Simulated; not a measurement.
Program: an electronic-structure code.

input.yaml

```yaml
accuracy: low
crystal:
  lattice:
    - [7.67918, 0.0, 0.0]
    - [3.83959, 6.650365, 0.0]
    - [0.0, 0.0, 22.578765]
  atoms:
    - { symbol: H, position: [0.1666667, 0.1666667, 0.0442894] }
    - { symbol: H, position: [0.6666667, 0.1666667, 0.0442894] }
    - { symbol: H, position: [0.1666667, 0.6666667, 0.0442894] }
    - { symbol: H, position: [0.6666667, 0.6666667, 0.0442894] }
    - { symbol: Si, position: [0.1666667, 0.1666667, 0.1107235] }
    - { symbol: Si, position: [0.6666667, 0.1666667, 0.1107235] }
    - { symbol: Si, position: [0.1666667, 0.6666667, 0.1107235] }
    - { symbol: Si, position: [0.6666667, 0.6666667, 0.1107235] }
    - { symbol: Si, position: [-0.1666667, 0.3333333, 0.1454355] }
    - { symbol: Si, position: [0.3333333, 0.3333333, 0.1454355] }
    - { symbol: Si, position: [-0.1666667, 0.8333333, 0.1454355] }
    - { symbol: Si, position: [0.3333333, 0.8333333, 0.1454355] }
    - { symbol: Si, position: [-0.1666667, 0.3333333, 0.2495713] }
    - { symbol: Si, position: [0.3333333, 0.3333333, 0.2495713] }
    - { symbol: Si, position: [-0.1666667, 0.8333333, 0.2495713] }
    - { symbol: Si, position: [0.3333333, 0.8333333, 0.2495713] }
    - { symbol: Si, position: [0.0, 0.0, 0.2842833] }
    - { symbol: Si, position: [0.5, 0.0, 0.2842833] }
    - { symbol: Si, position: [0.0, 0.5, 0.2842833] }
    - { symbol: Si, position: [0.5, 0.5, 0.2842833] }
    - { symbol: Cl, position: [0.5, 0.0, 0.3799484] }
    - { symbol: Cl, position: [0.0, 0.5, 0.3799484] }
    - { symbol: Cl, position: [0.5, 0.5, 0.3799484] }
    - { symbol: O, position: [-0.0073278, -0.0057941, 0.4472001], spin: 1.0 }
    - { symbol: H, position: [-0.1340485, 0.1112411, 0.456058] }
    - { symbol: H, position: [-0.0265905, -0.1171846, 0.456058] }
magnetization:
  spin_polarized: true
basis:
  ecutwfc: 420.0
kpoints:
  mp_grid: { grid: [2, 2, 1] }
hamiltonian:
  xc: pbe
  dispersion: d3bj
  pseudopotentials: { kind: paw, paw: { folder: soft_1 } }
scf:
  occupations: { method: fermi_dirac, width: 0.05 }
  lower_state_search: "off"
  max_iter: 71
md:
  timestep: 0.5
  n_steps: 25
  ensemble: nve
  initial_velocities: zero
  seed: 186074
  initial_site_velocities:
    - { site: 23, velocity: [0.02503, 0.0, -0.06877] }
    - { site: 24, velocity: [0.02503, 0.0, -0.06877] }
    - { site: 25, velocity: [0.02503, 0.0, -0.06877] }
  constraints: [{ sites: [0, 1, 2, 3, 4, 5, 6, 7] }]
  dt: 0.5
```

Command:

```bash
$ dft run input.yaml --threads 2 --pin off --max-ram 5120MiB --backend cpu --events-out ev --progress --plain --runs-dir out
```

Q: What does the program answer?

A: The program refused the input.

```
Error: YAML parse error: error: line 59 column 3: unknown field `dt`, expected one of timestep, n_steps, ensemble, temperature, temperature_schedule, friction, pressure, stress_2d, fix_cell, beads, quantum_up_to, nose_hoover, initial_velocities, initial_site_velocities, seed, constraints, density_extrapolation, masses
  --> <input>:59:3
   |
57 |     - { site: 25, velocity: [0.02503, 0.0, -0.06877] }
58 |   constraints: [{ sites: [0, 1, 2, 3, 4, 5, 6, 7] }]
59 |   dt: 0.5
   |   ^ unknown field `dt`, expected one of timestep, n_steps, ensemble, temperature, temperature_schedule, friction, pressure, stress_2d, fix_cell, beads, quantum_up_to, nose_hoover, initial_velocities, initial_site_velocities, seed, constraints, density_extrapolation, masses
60 | checkpoint: { write: ck, compress: false, write_wavefunctions: fals…
```

The PBE-D3(BJ) dynamics run behind this (26 atoms in its input) lasted 0.02 s of wall time on 2 threads of Arm Neoverse V2. The host was shared, so the time is rough. The program was a development build.
